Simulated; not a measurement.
Results of a calculation; reference values are marked as such.
Ta, configuration [Xe] 4f14 5d3.5 6s1.5 (fractional occupations, a model configuration).

Level of theory: Dirac Kohn-Sham, PBEsol, spin-unpolarised, spherical densities, finite nucleus; open shells are shared between the two j in proportion to 2j + 1; Fermi nuclear charge, rms radius 5.3507 fm (a radial shooting solver on a logarithmic mesh with Libxc functionals).

Energy parts (hartree):
part                       energy
total                 -15618.9008
kinetic                17524.1161
electron-nucleus      -38955.5089
Hartree                 6125.1220
exchange-correlation    -312.6300

Orbitals (lengths in bohr, moments of r in powers of bohr):
orbital,occ.,eigenvalue (hartree),<r>
1s1/2,2,-2470.590,0.01867
2s1/2,2,-424.2005,0.07837
2p1/2,2,-405.5261,0.06488
2p3/2,4,-358.8763,0.07272
3s1/2,2,-97.13794,0.2044
3p1/2,2,-88.81427,0.1943
3p3/2,4,-78.77292,0.2089
3d3/2,4,-64.67392,0.1830
3d5/2,6,-62.48588,0.1875
4s1/2,2,-19.76466,0.4588
4p1/2,2,-16.33082,0.4645
4p3/2,4,-14.01545,0.4977
4d3/2,4,-8.36329,0.5166
4d5/2,6,-7.93789,0.5281
5s1/2,2,-2.64359,1.102
5p1/2,2,-1.64914,1.222
5p3/2,4,-1.32784,1.331
4f5/2,6,-0.91383,0.6343
4f7/2,8,-0.84098,0.6454
6s1/2,1.5,-0.19165,3.336
5d3/2,1.4,-0.12699,2.251
5d5/2,2.1,-0.10650,2.375

The highest occupied level is 5d5/2 at -2.898 eV. The electron density at the nucleus is 1.311e+06 e/bohr^3. The density falls to 0.001 e/bohr^3 at r = 4.86 bohr.

Run time: the calculation behind this needed 0.17 s (wall time) on one thread (processor not recorded).
